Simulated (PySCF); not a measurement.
Spinor energies of Sg(96+) (seaborgium, charge +96)

Start: [Ne]. Calculated with PySCF 2.14 in an even-tempered Gaussian basis (16 s from 26 bohr⁻², ratio 2.6; 14 p from 34 bohr⁻², ratio 2.6; 6 d from 35 bohr⁻², ratio 2.8; 3 f from 700 bohr⁻², ratio 2.8): generalised Hartree-Fock with the X2C-1e Hamiltonian and a Gaussian nucleus; spin-orbit coupling (SO) screened by Boettger's factors.

```csv
spinor shell,electrons,"ε, screened SO (eV)",weight of nominal j (screened SO),"rms radius, screened SO (bohr)"
1s1/2,2,-177052.0,1.000,0.0120
2s1/2,2,-43577.9,1.000,0.0485
2p1/2,2,-42713.6,1.000,0.0399
```

Q: Where does 2p3/2 lie, and what is the 2p spin-orbit splitting (screened SO)?

A: At -34540.0 eV, 8173.7 eV above 2p1/2.

```csv
quantity,screened SO
E (hartree),-25570.82001
M_J,0
⟨J²⟩,0.000
⟨L²⟩,0.201
⟨S²⟩,0.201
```

Breit and QED terms are absent; they matter most for the inner s and p1/2 levels.

Densities and radii are taken from the X2C orbitals without a picture-change correction, which distorts them close to the nucleus.
